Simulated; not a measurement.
Reaction (substitution at a C–In bond): `F[CH2][InH][F]` + `NBO` → `NBOCF` + `[F][InH2]`

Calculated with an electronic-structure code (gas phase, PBE0-D4/def2-TZVP geometries, no zero-point term in ΔE). CCSD(T)/CBS is the MP2 limit (def2-TZVPP, def2-QZVPP) plus CCSD(T) − MP2 in def2-TZVPP, frozen cores. This one scheme is used for every species. DFT in def2-TZVPP. B3LYP here is the variant with VWN-RPA as its local correlation; programs differ in this. Elements past krypton have def2 core potentials. For In outer-core shells are correlated without core-valence functions, which leaves a few kJ/mol of doubt a bond. Each species was taken in one conformer, which may not be the lowest.

`F[CH2][InH][F]`:

Z-matrix (Å, degrees):
```
C
In 1 2.161
F 1 1.385 2 112.2
H 1 1.093 2 109.5 3 -120.8
H 1 1.093 2 109.4 3 120.8
F 2 1.969 1 105.7 3 -179.3
H 2 1.700 1 142.6 3 0.7
```

`NBO`:

Z-matrix (Å, degrees):
```
N
B 1 1.397
H 1 1.003 2 122.7
H 1 1.006 2 122.6 3 -180.0
O 2 1.371 1 118.7 3 -180.0
H 2 1.202 1 119.9 3 -0.0
H 5 0.957 2 112.5 1 -180.0
```

`NBOCF`:

```xyz
10

N    -0.904   -0.542    1.694
B     0.001   -0.384    0.649
O    -0.261    0.575   -0.307
C     0.544    0.679   -1.414
F     0.074   -0.142   -2.412
H    -0.768   -1.208    2.430
H    -1.755   -0.009    1.761
H     0.998   -1.047    0.586
H     1.573    0.372   -1.201
H     0.497    1.705   -1.786
```

`[F][InH2]`:

```xyz
4

F     1.088   -1.105   -0.847
In   -0.119    0.121    0.093
H     0.561    0.599    1.578
H    -1.529    0.385   -0.824
```

```csv
level,ΔE (kJ/mol),difference from CCSD(T)/CBS
PBE0-D4,9.5,-6.5
B3LYP-D4,10.4,-5.6
B2PLYP,11.3,-4.7
PBE,15.3,-0.7
r2SCAN,9.6,-6.4
PBE0,10.1,-5.9
B3LYP,11.2,-4.8
HF/def2-TZVPP,-9.4,-25.4
MP2/def2-TZVPP,15.9,-0.1
SCS-MP2/def2-TZVPP,11.4,-4.6
CCSD(T)/def2-TZVPP,9.7,-6.3
HF/def2-QZVPP,-9.0,-25.0
SCS-MP2/def2-QZVPP,15.0,-1.0
HF/CBS(def2),-8.9,-24.9
MP2/CBS(def2),22.2,6.2
CCSD/CBS(def2),14.7,-1.3
CCSD(T)/CBS,16.0,0
```

Largest T1 diagnostic among the species: 0.016.

In def2-TZVPP, CCSD(T) changes the Hartree–Fock value by +19.1 kJ/mol (the triples alone add +1.4 kJ/mol) and MP2 changes it by +25.3 kJ/mol. From PBE to PBE0 (25 % exact exchange), in def2-TZVPP and without D4, ΔE moves by −5.2 kJ/mol.

CCSD(T)/CBS has its own doubt, a few kJ/mol and more with outer-core shells, so smaller differences from it don't rank the levels.

Wall times of runs on species here (4 to 10 atoms): PBE0-D4/def2-TZVPP single point (4 runs), 0.9 to 2.5 s each on 2 to 4 threads; B3LYP-D4/def2-TZVPP single point (4 runs), 1 to 3.7 s each on 2 to 4 threads; MP2/def2-QZVPP single point (2 runs), 13 s each on 2 to 4 threads; CCSD(T)/def2-QZVPP single point (2 runs), 6.5 to 46 s each on 2 threads, plus one NVIDIA H100 GPU for one of the runs; CCSD(T)/def2-TZVPP single point (4 runs), 5.5 to 98 s each on 2 to 4 threads; PBE0-D4/def2-TZVP vibrational analysis (3 runs), 18 to 99 s each on 2 threads. The processor was Arm Neoverse V2 (where recorded). Some hosts and some GPUs were shared, and the program was a development build.
